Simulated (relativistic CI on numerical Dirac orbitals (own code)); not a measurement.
Db LXXI: computed level list

Computed by Dirac-Coulomb-Breit CI, KLI orbitals optimised for each configuration, model QED, unscaled Slater integrals (own radial code, finite nucleus).

Configuration list (outside the closed core [Ar] 3d10): 4s2.4p5, 4s2.4p4.4d, 4s.4p6, 4s2.4p4.4f, 4s.4p5.4d, 4s.4p5.4f, 4s2.4p3.4d.4f, 4s.4p4.4d2, 4p6.4d, 4p6.4f, 4s.4p4.4f2, 4s2.4p4.5s, 4p5.4d.4f, 4s2.4p3.4f.5s, 4s2.4p4.5p, 4s.4p4.4d.5s, 4p6.5s, 4s2.4p4.5d, 4s.4p5.5s, 4s2.4p4.5f, 4s2.4p4.5g, 4s.4p5.5p, 4p5.4f.5s, 4s.4p5.5d, 4s2.4p4.6s, 4s.4p5.5f, 4s2.4p4.6p, 4s2.4p3.4d2, 4s2.4p2.4d3, 4s2.4p2.4d2.4f, 4s.4p3.4d3, 4s.4p3.4d2.4f, 4s2.4p2.4d2.5s, 4p5.4d2, 4p4.4d3, 4p4.4d2.4f, 4p4.4d2.5s, 4p5.4d.5s, 4p4.4d.4f.5s, 4p4.4d.5s2, 4s2.4p3.5s2, 4s2.4p2.4d.5s2, 4s2.4p2.4f.5s2, 4s.4p3.4d.5s2, 4s.4p3.4f.5s2. Double excitations out of closed p, d and f shells are left out; levels of such configurations are missing from the list, as are those of other unlisted configurations, and high levels can miss mixing partners. These lack a partner that the ground configuration has and come out too high: 4s2.4p4.5p, 4s2.4p4.5d, 4s.4p5.5s, 4s2.4p4.5f, 4s2.4p4.5g.

The lowest level is 4s2.4p5 2P°_3/2, with 100 % of that term; Hund's rules for 4s2.4p5 give 2P° with J = 3/2, in agreement.

```
No.  Configuration  Term     J   E (eV)    %  Next component (%)  Landé g
  1        4s2.4p5   2P°   3/2    0.000  100                        1.321
  2     4s2.4p4.4d    2D   3/2  265.325   33               33 4D    1.177
  3     4s2.4p4.4d    4D   5/2  271.285   33               27 2F    1.152
  4     4s2.4p4.4d    4P   1/2  271.627   52               25 2P    1.773
  5     4s2.4p4.4d    2F   7/2  273.135   37               29 2G    1.097
  6     4s2.4p4.4d    2D   3/2  287.781   66               18 4F    0.823
  7     4s2.4p4.4d    2F   7/2  387.455   49               41 4D    1.244
  8     4s2.4p4.4d    4F   9/2  388.954   67               33 2G    1.249
  9     4s2.4p4.4d    2P   1/2  396.732   62               21 2S    1.109
 10     4s2.4p4.4d    2D   5/2  410.751   56               21 4P    1.203
 11     4s2.4p4.4d    2P   3/2  420.053   44               33 2D    1.205
 12     4s2.4p4.4d    2D   5/2  425.645   62               18 4D    1.195
 13    4s2.4p3.4d2   4F°   3/2  542.025   28              25 2D°    0.893
 14    4s2.4p3.4d2   2F°   5/2  548.221   24              23 4F°    0.979
 15    4s2.4p3.4d2   4D°   1/2  548.289   48              28 2P°    0.223
 16    4s2.4p3.4d2   2G°   7/2  549.379   26              21 2F°    1.030
 17    4s2.4p3.4d2   2P°   3/2  565.458   23              20 2D°    1.346
 18        4s2.4p5   2P°   1/2  637.735   98    1 4s2.4p4.4f 4D°    0.643
 19    4s2.4p3.4d2   4G°   9/2  662.681   32              17 2G°    1.167
 20    4s2.4p3.4d2   2F°   7/2  665.370   22              19 4F°    1.193
 21    4s2.4p3.4d2   4D°   5/2  672.686   26              22 4P°    1.405
 22    4s2.4p3.4d2   2F°   5/2  673.819   25              16 4D°    1.075
 23    4s2.4p3.4d2   4D°   3/2  674.332   33              18 2D°    1.098
 24    4s2.4p3.4d2   4P°   1/2  674.486   40              21 2S°    1.583
 25    4s2.4p3.4d2   2H°  11/2  675.350   41              31 4G°    1.132
 26    4s2.4p3.4d2   2F°   7/2  677.526   29              26 2G°    1.087
 27    4s2.4p3.4d2   2G°   9/2  681.845   25              17 2H°    1.068
 28    4s2.4p3.4d2   2G°   7/2  687.146   18              17 4F°    1.115
 29    4s2.4p3.4d2   2F°   5/2  690.360   23              22 2D°    1.086
 30    4s2.4p3.4d2   2P°   3/2  694.216   21              17 4P°    1.298
 31    4s2.4p3.4d2   2F°   5/2  696.285   27              19 2D°    1.018
 32    4s2.4p3.4d2   2D°   3/2  699.933   25              25 4F°    1.033
 33    4s2.4p3.4d2   2P°   1/2  703.441   37              28 4D°    0.649
 34     4s2.4p4.4f   2F°   5/2  708.855   40              35 4F°    0.994
 35     4s2.4p4.4f   2D°   3/2  711.611   34              32 4D°    0.909
 36     4s2.4p4.4f   4D°   1/2  716.744   51              25 2P°    0.297
 37     4s2.4p4.4f   4F°   7/2  719.739   32              19 2G°    1.101
 38     4s2.4p4.4f   2G°   9/2  729.348   23              20 4G°    1.076
 39     4s2.4p4.4f   2F°   5/2  736.381   46              15 4D°    0.935
 40     4s2.4p4.4f   4G°  11/2  745.064   62              31 2H°    1.205
 41     4s2.4p4.4f   2G°   9/2  746.112   49              39 4F°    1.188
 42     4s2.4p4.4f   2D°   3/2  753.726   49              30 2P°    1.019
 43     4s2.4p4.4f   2F°   7/2  754.668   59              14 4F°    1.135
 44     4s2.4p4.4f   2D°   5/2  758.151   42              26 2F°    1.099
 45     4s2.4p4.4f   2F°   7/2  766.076   55              19 4D°    1.153
```

Energies count from the lowest computed level; ° marks odd parity.

The mean weight of the leading LS term, summed over parents, in these 45 levels is 42 %, and that of the leading jj configuration (from the same eigenvectors) 92 %, so jj coupling describes them better and the LS labels are nominal.

At this charge energies of transitions that change n are usually good to better than 1 %, and those within a shell (Δn = 0) to a few per cent.

LS names give the leading component of a level, which can be under half, so a name can repeat, a term be missing and a line seem to break the LS rules.

Time and hardware: the calculation behind this took 29 s of wall time on one thread of Arm Neoverse N1. The host was shared with other jobs.
